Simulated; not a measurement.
Geometry (Å), basis cc-pVDZ:
```xyz
6

F      0.66129     0.55969    -0.91586
H      0.63579     0.50609    -1.85111
O     -0.64788    -0.54862     0.88882
H     -0.09630    -1.12242     1.45432
H     -0.13497    -0.11662     0.11449
H     -1.17310     0.08469     1.41450
```

Output of a run of the program:

```
Functional definition: HF
integrals: 0.02 GiB planned
827 factors; integrals over basis functions are off by at most 2.0e-7 eV
mean field: 0.10 GiB planned
mean field evaluation 1: about -4794.0204 eV, gradient 5.7e1 eV
mean field evaluation 2: about -4794.0199 eV, gradient 5.7e1 eV
mean field evaluation 4: about -4798.9805 eV, gradient 2.0e0 eV
mean field evaluation 8: about -4798.9932 eV, gradient 1.7e-1 eV
mean field evaluation 16: about -4798.9926 eV, gradient 4.4e-1 eV
mean field -4798.99321783 eV, -176.3597478809 hartree, gradient 1.3e-6 eV, S^2 0.000000; 0 other end points of the search recorded, 0 dependent functions left out
2 core orbitals not correlated
reference -4798.99321783 eV, -176.3597478809 hartree; 8, 8 occupied and 38, 38 virtual orbitals, 827 factors
second order -11.19608437 eV of doubles, -0.00000000 eV of singles
coupled cluster: 0.26 GiB planned
cycle   1  -11.37632251 eV  change   -1.8e-1 eV  update   5.6e-2
cycle   2  -11.66790371 eV  change   -2.9e-1 eV  update   2.0e-2
cycle   3  -11.78220154 eV  change   -1.1e-1 eV  update   8.7e-3
cycle   4  -11.76875485 eV  change    1.3e-2 eV  update   1.8e-3
cycle   5  -11.76661255 eV  change    2.1e-3 eV  update   8.6e-4
cycle   6  -11.76739082 eV  change   -7.8e-4 eV  update   2.7e-4
cycle   7  -11.76754157 eV  change   -1.5e-4 eV  update   1.2e-4
cycle   8  -11.76748845 eV  change    5.3e-5 eV  update   5.2e-5
cycle   9  -11.76745625 eV  change    3.2e-5 eV  update   1.6e-5
cycle  10  -11.76746852 eV  change   -1.2e-5 eV  update   6.3e-6
cycle  11  -11.76745502 eV  change    1.4e-5 eV  update   2.4e-6
cycle  12  -11.76745509 eV  change   -6.9e-8 eV  update   9.5e-7
Total energy: -4810.76067292 eV, -176.7921938790 hartree
```

Task: Write an input that produces this run.

Result: Several could match; the one computed here: 
Input:
```yaml
crystal:
  periodic: [false, false, false]
  atoms:
    - {symbol: F, position_ang: [0.66129131, 0.55969475, -0.91586189]}
    - {symbol: H, position_ang: [0.63578828, 0.50609220, -1.85111092]}
    - {symbol: O, position_ang: [-0.64788078, -0.54862392, 0.88881943]}
    - {symbol: H, position_ang: [-0.09629522, -1.12242228, 1.45431959]}
    - {symbol: H, position_ang: [-0.13496538, -0.11661944, 0.11449407]}
    - {symbol: H, position_ang: [-1.17310316, 0.08468821, 1.41449881]}
basis:
  gaussian:
    orbitals: cc-pVDZ
total_charge: 1
magnetization: {spin_polarized: false}
correlation: {method: ccsdt, electrons: outside_noble_gas}
```
